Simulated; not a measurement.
Results of a calculation; reference values are marked as such.
The gadolinium ion Gd6+, configuration [Xe] 4f3 5d1 (not the ground configuration). Level of theory: scalar-relativistic Kohn-Sham, PBE, spin-polarised, spherical densities, finite nucleus; open shells are filled with parallel spins first (spin-orbit coupling, left out, can overturn this in heavy ions); Fermi nuclear charge, rms radius 5.1569 fm (a radial shooting solver on a logarithmic mesh with Libxc functionals).

Normalised radial functions P(r) = r R(r), r in bohr:

```
   r/bohr * 5s up (the largest magnitude, 1.1, reaches the edge; | marks zero)
 0.002403                             | *
 0.003179                             |  *
 0.004207                             |  *
 0.005566                             |   *
 0.007364                             |   *
 0.009744                             |    *
  0.01289                             |   *
  0.01706                             |  *
  0.02257                             |*
  0.02986                            *|
  0.03951                         *   |
  0.05228                      *      |
  0.06917                      *      |
  0.09153                          *  |
   0.1211                             |   *
   0.1602                             |         *
    0.212                             |        *
   0.2805                            *|
   0.3712                *            |
   0.4911               *             |
   0.6498                             |*
   0.8597                             |                  *
    1.138                             |                          *
    1.505                             |                   *
    1.991                             |        *
    2.635                             | *
    3.486                             *
    4.613                             *
```

5s up: eigenvalue -133.00 eV, 4 radial nodes at r = 0.0266, 0.105, 0.275, 0.642 bohr, <r> = 1.21 bohr, 90 % of the charge inside 1.71 bohr.

The calculation behind this took 0.19 s of wall time on one thread (processor not recorded).
